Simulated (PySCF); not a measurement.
Identify the unknown among the candidates.

All candidates are C5H10BNO.

| technique | computed result |
| --- | --- |
| NMR, other nuclei | isotropic shieldings of nuclei other than C and H, by class: 47 (1 B), 173 (1 N), 153 (1 O) ppm [GIAO KT2/pcSseg-1] |
| 1H NMR | chemical shifts (computed TMS as zero) by class: 1.11 (4 H), 0.98 (6 H) ppm [GIAO KT2/pcSseg-1] |
| Dipole | 2.36 D [PBE0/def2-SVPD] |
| Couplings | largest of the computed one-bond spin–spin couplings (means over like bonds): 13C–1H +134.3 (×6), 13C–1H +127.6 (×4), 15N–13C -67.9, 13C–11B +59.3 (×2), 15N–11B -37.7, 13C–13C +30.1 (×2), 17O–13C +17.8 Hz [B3LYP/pcJ-1, spin–dipole term left out for some pairs] |
| Polarisability | 86.5 au [PBE0/def2-SVPD] |
| Triplet | lowest triplet excitation (Tamm–Dancoff): 4.57 eV [TDA PBE0/def2-SVPD] |
| Rotational structure | rotational constants A, B, C: 2.140, 1.301, 0.880 GHz [PBE0-D3(BJ)/def2-SVP] |
| XPS | B1s 196.3, C1s 290.1 (×2), C1s 290.7 (×2), C1s 294.7, N1s 405.5, O1s 539.2 eV [ΔSCF SCAN, pcX-2 on the ionised atom, pcseg-1 elsewhere, spin-free X2C] |
| 13C NMR | chemical shifts (computed TMS as zero) by class: 126.5 (1 C), 21.3 (2 C), 10.0 (2 C) ppm [GIAO KT2/pcSseg-1] |

Gas-phase values; electronic properties from PySCF, density fitting. Levels stand in brackets. The structure is a single PBE0-D3(BJ)/def2-SVP conformer in the gas phase; no vibrational or solvent corrections. Each NMR value is the plain mean over a class of atoms that symmetry, rotation or inversion makes alike.

Question: Which candidate is it?
A. `CCB(CC)N=C=O`
B. `[BH3-][NH2+]Cc1ccco1`
C. `CC#CB(N)OCC`

Answer: A. It is `CCB(CC)N=C=O`. 5 carbons fall into 3 classes; from least to most shielded: carbon bonded to N and O (126.5 ppm), carbon bonded to B, C and 2 H (21.3 ppm, 2 C), carbon bonded to C and 3 H (10.0 ppm, 2 C). Hydrogen classes from least to most shielded: 4 H on 2 like atoms (carbon bonded to B, C and 2 H) (1.11 ppm), 6 H on 2 like atoms (carbon bonded to C and 3 H) (0.98 ppm, a mean of values up to 0.6 ppm apart in this geometry). The other shieldings belong to: 47 ppm, boron bonded to 2 C and N; 173 ppm, nitrogen bonded to B and C; 153 ppm, oxygen bonded to C. The couplings run between: +134.3 Hz, carbon bonded to C and 3 H and its hydrogen (with 5 like pairs); +127.6 Hz, carbon bonded to B, C and 2 H and its hydrogen (with 3 like pairs); -67.9 Hz, nitrogen bonded to B and C and carbon bonded to N and O; +59.3 Hz, carbon bonded to B, C and 2 H and boron bonded to 2 C and N (with 1 like pair); -37.7 Hz, nitrogen bonded to B and C and boron bonded to 2 C and N; +30.1 Hz, carbon bonded to B, C and 2 H and carbon bonded to C and 3 H (with 1 like pair); +17.8 Hz, oxygen bonded to C and carbon bonded to N and O. The core levels belong to: B1s 196.3 eV, boron bonded to 2 C and N; C1s 290.1 eV, carbon bonded to B, C and 2 H; C1s 290.7 eV, carbon bonded to C and 3 H; C1s 294.7 eV, carbon bonded to N and O; N1s 405.5 eV, nitrogen bonded to B and C; O1s 539.2 eV, oxygen bonded to C. One atom of each topological class was ionised and stands for its class. By its constants the optimised geometry is an asymmetric top.

The others, at the same levels:
- `CC#CB(N)OCC` fails: its computed static isotropic polarisability is 88.5 au (against 86.5 au), rotational constant A is 2.320 GHz (against 2.140 GHz) and dipole moment is 1.45 D (against 2.36 D).
- `[BH3-][NH2+]Cc1ccco1` fails: its computed core binding energies are B1s 193.6, C1s 291.0, C1s 291.0, C1s 292.1, C1s 292.2, C1s 292.6, N1s 407.2, O1s 540.5 eV, lowest triplet excitation (Tamm–Dancoff) is 3.92 eV (against 4.57 eV) and static isotropic polarisability is 89.0 au (against 86.5 au).

Each candidate is one conformer, not necessarily the lowest. The conformers computed, where there is a choice (atom-mapped SMILES and torsion angles):
- `[CH3:1][C:2]#[C:3][B:4]([NH2:5])[O:6][CH2:7][CH3:8]`: C3–B4–O6–C7 -3°, B4–O6–C7–C8 -88°, H–N5–B4–C3 180°, H–N5–B4–C3 -1°
- `[BH3-:1][NH2+:2][CH2:3][c:4]1[cH:5][cH:6][cH:7][o:8]1`: B1–N2–C3–C4 180°, N2–C3–C4–C5 112°

Timing: 9 timed runs behind this (inputs of 18 atoms) took 42 s to 3.5 min of wall time each (median 97 s), on one thread of various Arm Neoverse and Intel Xeon processors. Among them: KT2/pcSseg-1 NMR shielding, 42 s; TDDFT PBE0/def2-SVPD (3 runs), 57 s to 3.5 min each; PBE0-D3(BJ)/def2-SVP geometry optimisation (2 runs), 80 s to 2.2 min each; B3LYP/pcJ-1 indirect spin-spin coupling, 2.4 min. The times give a sense of scale, and aren't a controlled comparison. The hosts were shared with other jobs, which can slow a run.
